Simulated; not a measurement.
The numbers below are computed, except where a source is named.
All-electron atom: Pa LXI in [Ar] 3d10 4s2 7p1 (not the ground configuration). Level of theory: scalar-relativistic Kohn-Sham, LDA (Slater exchange, Perdew-Wang correlation), spin-unpolarised, spherical densities, finite nucleus; Fermi nuclear charge, rms radius 5.6995 fm (a radial shooting solver on a logarithmic mesh with Libxc functionals).

Radial electron density D(r) = 4 pi r^2 rho(r):

| r (bohr) | D(r) (e/bohr) |
|---|---|
| 0.00144 | 33.16 |
| 0.001905 | 46.29 |
| 0.002501 | 62.27 |
| 0.003283 | 80.92 |
| 0.004343 | 101.1 |
| 0.005701 | 118.3 |
| 0.007483 | 129.0 |
| 0.009901 | 129.4 |
| 0.013 | 121.0 |
| 0.01706 | 113.0 |
| 0.02257 | 120.0 |
| 0.02963 | 146.0 |
| 0.03889 | 171.0 |
| 0.05145 | 164.8 |
| 0.06753 | 135.3 |
| 0.08864 | 130.4 |
| 0.1173 | 149.6 |
| 0.154 | 125.1 |
| 0.2037 | 60.53 |
| 0.2674 | 22.62 |
| 0.3509 | 8.615 |
| 0.4643 | 1.762 |
| 0.6095 | 0.5809 |
| 0.8 | 0.2085 |
| 1.059 | 1.388 |
| 1.389 | 0.9114 |
| 1.824 | 0.03202 |

D(r) has 5 maxima, at r = 0.00871, 0.0428, 0.121, 0.682, 1.17 bohr, and minima at 0.0179, 0.0799, 0.554 bohr, inside which lie 1.87, 10.98, 30.10 electrons.

Run time: the run behind this took 0.09 s (wall time) on one thread (processor not recorded).
